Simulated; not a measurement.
Reaction (ligand exchange at the Si–F bond): `C[Si](O)(F)Cl` + NH₃ → `C[Si](N)(O)Cl` + H–F

Calculated with an electronic-structure code (gas phase, PBE0-D4/def2-TZVP geometries, no zero-point term in ΔE). CCSD(T)/CBS is the MP2 limit (def2-TZVPP, def2-QZVPP) plus CCSD(T) − MP2 in def2-TZVPP, frozen cores. This one scheme is used for every species. Functionals use def2-TZVPP. One conformer a species, not always the lowest.

`C[Si](O)(F)Cl`:

Z-matrix (Å, degrees):
```
C
Si 1 1.834
H 1 1.092 2 110.0
H 1 1.091 2 110.4 3 -119.8
H 1 1.091 2 110.5 3 120.0
O 2 1.623 1 109.4 3 58.1
F 2 1.591 1 110.3 3 -62.8
Cl 2 2.049 1 112.0 3 -179.6
H 6 0.958 2 119.2 1 170.2
```

NH₃:

```xyz
4

N    -0.125   -0.204    0.149
H    -0.400    0.717    0.467
H     0.884   -0.253    0.218
H    -0.359   -0.260   -0.834
```

`C[Si](N)(O)Cl`:

Z-matrix (Å, degrees):
```
C
Si 1 1.848
H 1 1.092 2 110.1
H 1 1.093 2 111.0 3 -120.3
H 1 1.092 2 110.6 3 120.2
N 2 1.694 1 110.1 3 62.1
O 2 1.637 1 114.7 3 -57.5
Cl 2 2.088 1 106.5 3 -173.7
H 6 1.006 2 121.0 1 41.8
H 6 1.007 2 120.4 1 -169.4
H 7 0.958 2 116.3 1 -97.4
```

H–F:

Cartesian coordinates in Å:
```
F -0.418 -0.034 0.189
H 0.418 0.034 -0.189
```

```tsv
level	ΔE (kJ/mol)
r2SCAN0	92.2
CAM-B3LYP	97.2
```

Question: What does CCSD(T)/CBS give? (Best estimate.)

Answer: Computed: +87.0 kJ/mol. The listed levels differ from it by 5.2, 10.2 kJ/mol.

Question: What do rigid-rotor, harmonic-oscillator terms from PBE0-D4/def2-TZVP frequencies (298.15 K, 1 bar) make of the CCSD(T)/CBS value? (Estimate.)

Answer: the program gave: ΔZPE = -4.4 kJ/mol, ΔH = +83.7 kJ/mol, ΔS = -6 J/(mol·K), ΔG = +85.4 kJ/mol.

Largest T1 diagnostic among the species: 0.010.

In def2-TZVPP, CCSD(T) changes the Hartree–Fock value by −13.4 kJ/mol (the triples alone add −1.8 kJ/mol) and MP2 changes it by −16.7 kJ/mol. The D4 term adds −6.8 kJ/mol with B3LYP and −3.8 kJ/mol with PBE0; it sums over pairs of atoms, weighted by their polarisabilities, and B3LYP, whose exchange is more repulsive, gets the larger term.

B3LYP here is the variant with VWN-RPA as its local correlation; programs differ in this.

CCSD(T)/CBS has its own doubt, a few kJ/mol and more with outer-core shells, so smaller differences from it don't rank the levels.

Wall times of runs on species here (2 to 11 atoms): PBE0-D4/def2-TZVPP single point (4 runs), 0.15 to 3.6 s each on 2 to 4 threads; CCSD(T)/def2-QZVPP single point (2 runs), 0.75 to 10 s each on 2 threads; PBE0-D4/def2-TZVP relaxation (4 runs), 0.76 to 40 s each on 2 to 4 threads; MP2/def2-QZVPP single point (2 runs), 16 to 24 s each on 4 threads; CCSD(T)/def2-TZVPP single point (4 runs), 0.25 s to 3.1 min each on 2 to 4 threads; PBE0-D4/def2-TZVP vibrational analysis (4 runs), 1.2 s to 2.9 min each on 2 to 4 threads. They ran on AMD EPYC 7R13 or Arm Neoverse V1 (where recorded). Some hosts were shared with other jobs. The program was a development build.
